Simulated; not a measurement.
Db I, 105 electrons, occupied as [Rn] 5f14 6d3 7s2 (the NIST ground configuration). Method: scalar-relativistic Kohn-Sham, PBEsol, spin-polarised, spherical densities, point nucleus; open shells are filled with parallel spins first (spin-orbit coupling, left out, can overturn this in heavy ions); computed with a radial shooting solver on a logarithmic mesh with Libxc functionals.

Radial electron density D(r) = 4 pi r^2 rho(r):

| r (bohr) | D(r) (e/bohr) | spin D(r) |
|---|---|---|
| 0.0005596 | 24.76 | 0.00000202 |
| 0.0007646 | 35.32 | 0.00000261 |
| 0.001053 | 49.99 | 0.00000296 |
| 0.00145 | 69.06 | 0.00000218 |
| 0.001981 | 91.70 | -0.00000194 |
| 0.002728 | 117.3 | -0.0000154 |
| 0.003757 | 141.4 | -0.0000520 |
| 0.005132 | 157.1 | -0.000138 |
| 0.007068 | 159.1 | -0.000332 |
| 0.009733 | 147.4 | -0.000694 |
| 0.0133 | 136.5 | -0.00115 |
| 0.01831 | 149.3 | -0.00102 |
| 0.02522 | 189.9 | 0.00218 |
| 0.03445 | 215.4 | 0.0133 |
| 0.04744 | 190.0 | 0.0362 |
| 0.06534 | 171.9 | 0.0566 |
| 0.08926 | 207.0 | 0.0366 |
| 0.1229 | 188.6 | -0.0137 |
| 0.1693 | 140.1 | 0.0225 |
| 0.2313 | 161.6 | 0.0830 |
| 0.3185 | 112.7 | 0.00342 |
| 0.4351 | 61.68 | 0.103 |
| 0.5992 | 60.22 | 0.149 |
| 0.8251 | 38.97 | -0.0819 |
| 1.127 | 20.97 | 0.433 |
| 1.552 | 9.641 | 1.31 |
| 2.138 | 3.787 | 1.38 |
| 2.921 | 1.787 | 0.823 |
| 4.022 | 0.6977 | 0.285 |
| 5.539 | 0.1454 | 0.0526 |
| 7.567 | 0.01502 | 0.00572 |
| 10.42 | 0.0005774 | 0.000295 |

D(r) has 5 maxima, at r = 0.00627, 0.0345, 0.0990, 0.237, 0.544 bohr, and minima at 0.0137, 0.0613, 0.171, 0.468 bohr, inside which lie 1.79, 10.64, 30.27, 63.20 electrons.

Time and hardware: the calculation behind this needed 0.48 s (wall time) on one thread (processor not recorded).
